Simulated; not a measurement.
Consider the formal exchange of groups at the Si–C bond: `[SiH3]C1=C[SiH2]1` + `CC1(Cl)C=C1` → `[SiH3]C1(Cl)C=C1` + `CC1=C[SiH2]1`.

Computed with an electronic-structure code on PBE0-D4/def2-TZVP structures; ΔE is electronic, products minus reactants. CCSD(T)/CBS adds triple-zeta CCSD(T) − MP2 to the extrapolated MP2 energy (def2 sets, frozen cores). DFT in def2-TZVPP.

`[SiH3]C1=C[SiH2]1`:

Cartesian coordinates in Å:
```
Si 1.059 -0.972 -1.026
C 0.014 0.119 0.033
C 0.000 1.373 0.495
Si -1.439 0.468 1.087
H 2.259 -0.251 -1.530
H 1.493 -2.151 -0.232
H 0.252 -1.448 -2.180
H 0.655 2.229 0.387
H -1.514 -0.042 2.475
H -2.779 0.675 0.491
```

`CC1(Cl)C=C1`:

Cartesian coordinates in Å:
```
C 1.173 0.308 0.463
C -0.284 -0.003 0.268
Cl -1.146 0.136 1.865
C -0.826 -0.959 -0.701
C -1.062 0.294 -0.938
H 1.625 -0.386 1.174
H 1.304 1.320 0.852
H 1.697 0.227 -0.492
H -0.952 -1.998 -0.957
H -1.529 1.060 -1.534
```

`[SiH3]C1(Cl)C=C1`:

Cartesian coordinates in Å:
```
Si 0.915 0.996 0.634
C -0.118 -0.477 0.110
Cl 0.213 -1.842 1.291
C -0.484 -0.864 -1.265
C -1.452 -0.451 -0.516
H 0.651 2.106 -0.322
H 0.534 1.418 2.005
H 2.355 0.641 0.601
H -0.116 -1.271 -2.190
H -2.498 -0.256 -0.349
```

`CC1=C[SiH2]1`:

```xyz
10

C    -0.158   -1.296   -0.891
C    -0.062   -0.112   -0.011
C    -0.617    0.331    1.116
Si    0.594    1.508    0.482
H    -0.887   -2.021   -0.521
H    -0.443   -0.996   -1.903
H     0.815   -1.788   -0.974
H    -1.364   -0.042    1.807
H     0.185    2.760   -0.201
H     1.937    1.655    1.096
```

```json
{"level": "PBE0-D4", "ΔE (eV)": "0.16"}
{"level": "CCSD/def2-TZVPP", "ΔE (eV)": "0.21"}
```

(1) What does CCSD(T)/CBS give? (Best estimate.)

Largest T1 diagnostic among the species: 0.013.

Answers

(1) The calculation gave: +0.20 eV. The listed levels differ from it by -0.04, 0.01 eV.

CCSD(T)/CBS has its own doubt, a few kJ/mol and more with outer-core shells, so smaller differences from it don't rank the levels.

Wall times of runs on species here (10 atoms): PBE0-D4/def2-TZVPP single point (4 runs), 2.9 to 3.3 s each; PBE0-D4/def2-TZVP relaxation (4 runs), 21 to 74 s each; CCSD(T)/def2-TZVPP single point (4 runs), 73 s to 1.9 min each; PBE0-D4/def2-TZVP vibrational analysis (3 runs), 2.2 to 2.5 min each. They ran on 2 to 4 threads of various AMD EPYC and Arm Neoverse processors. The hosts were shared with other jobs. The program was a development build.
